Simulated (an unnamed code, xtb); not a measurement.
Two structures of AlH5InNSi

Structure a is a singlet given by its coordinates and structure b is a singlet given by its coordinates. Both are isolated molecules in the gas phase, relaxed with r2SCAN-D4/def2-SVP.

a (Å):

| atom | x (Å) | y (Å) | z (Å) |
| --- | --- | --- | --- |
| Al | 0.4760 | -1.3011 | -1.6338 |
| In | -2.6199 | -2.3329 | -0.9186 |
| N | -1.0824 | -0.8034 | -0.9243 |
| Si | -1.5664 | 0.7124 | -0.2361 |
| H | 1.7476 | -0.3556 | -1.7482 |
| H | 0.4959 | -2.8121 | -2.1596 |
| H | -3.0016 | 0.5937 | 0.2196 |
| H | -0.7711 | 1.1138 | 0.9701 |
| H | -1.5220 | 1.8597 | -1.2004 |

Close contacts (Å): Al1–In2 3.34, Al1–N3 1.78, In2–N3 2.17, N3–Si4 1.73, Al1–H5 1.59, Al1–H6 1.60, Si4–H7 1.51, Si4–H8 1.50, Si4–H9 1.50.

b (Å):

```xyz
9

Al    1.1399   -0.2576   -0.9501
In   -2.5824   -0.5977   -0.5104
N    -0.5717    0.4039   -0.3341
Si    0.0142   -0.5653    1.1834
H    -0.6541    1.4189   -0.2161
H     2.2870    0.8399   -1.0453
H    -0.2871    0.2884    2.3854
H    -1.1479   -1.5895    1.2185
H     1.0057   -1.4976   -1.9432
```

Close contacts (Å): Al1–N3 1.94, Al1–Si4 2.43, In2–N3 2.25, In2–Si4 3.10, N3–Si4 1.89, Al1–H6 1.59, Al1–H9 1.59, In2–H8 2.46, N3–H5 1.03, Si4–H7 1.50, Si4–H8 1.55.

Task: Estimate E(b) − E(a) at the level CCSD(T)/def2-SVP + ΔMP2/def2-TZVPP.

Result: Calculated at CCSD(T)/def2-SVP + ΔMP2/def2-TZVPP: E(b) − E(a) = +20.8 kcal/mol, so structure a lies lower.

Level by level:

```json
{"level": "GFN2-xTB", "geometry": "GFN2-xTB", "E(b) − E(a) (kcal/mol)": "+14.2", "departure from the last row (kcal/mol)": "−6.6", "job, with rough time for the two": "optimisation"}
{"level": "HF/STO-3G", "geometry": "GFN2-xTB", "E(b) − E(a) (kcal/mol)": "+13.4", "departure from the last row (kcal/mol)": "−7.4", "job, with rough time for the two": "single point, 1.4 s"}
{"level": "r2SCAN-D4/def2-SVP//GFN2-xTB", "geometry": "GFN2-xTB", "E(b) − E(a) (kcal/mol)": "+10.7", "departure from the last row (kcal/mol)": "−10.1", "job, with rough time for the two": "single point, 4.8 s"}
{"level": "r2SCAN-D4/def2-SVP", "geometry": "r2SCAN-D4/def2-SVP", "E(b) − E(a) (kcal/mol)": "+14.9", "departure from the last row (kcal/mol)": "−5.9", "job, with rough time for the two": "optimisation, 1.9 min"}
{"level": "HF/def2-SVP", "geometry": "r2SCAN-D4/def2-SVP", "E(b) − E(a) (kcal/mol)": "+27.0", "departure from the last row (kcal/mol)": "+6.2", "job, with rough time for the two": "part of the CCSD(T) run"}
{"level": "MP2/def2-SVP", "geometry": "r2SCAN-D4/def2-SVP", "E(b) − E(a) (kcal/mol)": "+21.9", "departure from the last row (kcal/mol)": "+1.0", "job, with rough time for the two": "part of the CCSD(T) run"}
{"level": "CCSD(T)/def2-SVP", "geometry": "r2SCAN-D4/def2-SVP", "E(b) − E(a) (kcal/mol)": "+19.5", "departure from the last row (kcal/mol)": "−1.3", "job, with rough time for the two": "single point"}
{"level": "CCSD(T)/def2-SVP + ΔMP2/def2-TZVPP", "geometry": "r2SCAN-D4/def2-SVP", "E(b) − E(a) (kcal/mol)": "+20.8", "departure from the last row (kcal/mol)": "", "job, with rough time for the two": "single point, 29 s"}
```

The levels shown agree on the order. The largest departure from CCSD(T)/def2-SVP + ΔMP2/def2-TZVPP is that of r2SCAN-D4/def2-SVP//GFN2-xTB, 10.1 kcal/mol. The last row adds to CCSD(T) the change of the MP2 difference between the two basis sets, here +1.3 kcal/mol.

With harmonic frequencies from r2SCAN-D4/def2-SVP (ideal gas, rigid rotor, one conformer each, 298.15 K, 1 atm): the zero-point term adds +1.1 kcal/mol; ΔH is +21.5 and ΔG +22.9 kcal/mol.

The correlated steps freeze 15 core orbitals; the filled d shell of In is correlated, in a basis made for valence electrons. Atoms past krypton carry core potentials in the def2 sets, other sets are all-electron and non-relativistic, and no spin–orbit term is included. Mirror images aren't counted in ΔG. Programs: unnamed code, xtb 6.7.1; the last row on 2 threads of AMD EPYC 7R43 64-Core Processor (Zen 3) on a shared host.
